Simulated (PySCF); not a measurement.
fluoronium with 1 HF (F2H3), SMILES F.[FH2+] (of its parts, which are bonded in the computed structure), charge +1, multiplicity 1.

Geometry optimised at ωB97X-D3(BJ)/def2-TZVP.

Two levels are set side by side: PBE/def2-TZVPD (PySCF) and B3LYP/def2-TZVPD (PySCF). Same geometry, gas phase. Differences are taken from unrounded values.

```
quantity                      B3LYP
---------------------------  ------
orbital gap (eV)              13.56
highest occupied level (eV)  -20.56
lowest empty level (eV)       -7.00
mean polarisability (bohr³)    10.0
```

Q: What does PBE give, and how far is it from B3LYP? (An estimate is asked for; the answer gives what the named calculation found.)

A: 
| quantity | PBE | PBE minus B3LYP |
|---|---|---|
| orbital gap (eV) | 11.03 | -2.53 |
| highest occupied level (eV) | -18.58 | 1.98 |
| lowest empty level (eV) | -7.55 | -0.55 |
| mean polarisability (bohr³) | 10.4 | 0.4 |

PBE's occupied levels lie high since its potential decays too fast outside the molecule; exact exchange lowers them and widens the gap. Loosely held outer electrons make PBE densities more polarisable. Differences between two approximate levels are no errors against the true value.

Rough cost on one machine, each run with all the roots and properties that it gave: B3LYP against PBE within a factor of 2.
